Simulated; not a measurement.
Question: These are the eigenvalues of the occupied orbitals of an atom or ion with whole-number occupations (eV). Method: scalar-relativistic Kohn-Sham, PBEsol, spin-polarised, spherical densities, point nucleus; computed with a radial shooting solver on a logarithmic mesh with Libxc functionals.

orbital  eigenvalue
1s up     -142955.7
1s down   -142955.7
2s up     -27627.18
2s down   -27627.17
2p up     -22147.43
2p down   -22147.41
3s up     -7159.145
3s down   -7158.867
3p up     -5668.957
3p down   -5668.661
3d up     -4552.585
3d down   -4552.347
4s up     -1912.839
4s down   -1912.647
4p up     -1428.578
4p down   -1428.412
4d up     -1003.392
4d down   -1003.205
4f up     -573.2800
4f down   -573.0019
5s up     -444.4191
5s down   -443.5901
5p up     -289.2623
5p down   -288.2210
5d up     -143.7687
5d down   -142.5749
6s up      -67.4971
6s down    -66.4371
6p up      -32.1899
6p down    -31.3306
5f up      -12.3400
5f down    -11.1678
7s up       -9.9835

Which element is it, and in what charge state? The configuration may be excited. Open shells, if any, are filled with parallel spins first.

Answer: Z = 100, fermium, charge +1: Fm+ in [Rn] 5f12 7s1. The list shows which subshells hold electrons but not how many an open one holds; the 1s level, -5253.5 hartree, gives Z - s = 102.5 by -(Z - s)^2/2, which with screening and relativity narrows Z to a few neighbours, and the depths of the outer levels then fix element, charge and occupations together.

The run behind this took 0.46 s of wall time on one thread (processor not recorded).
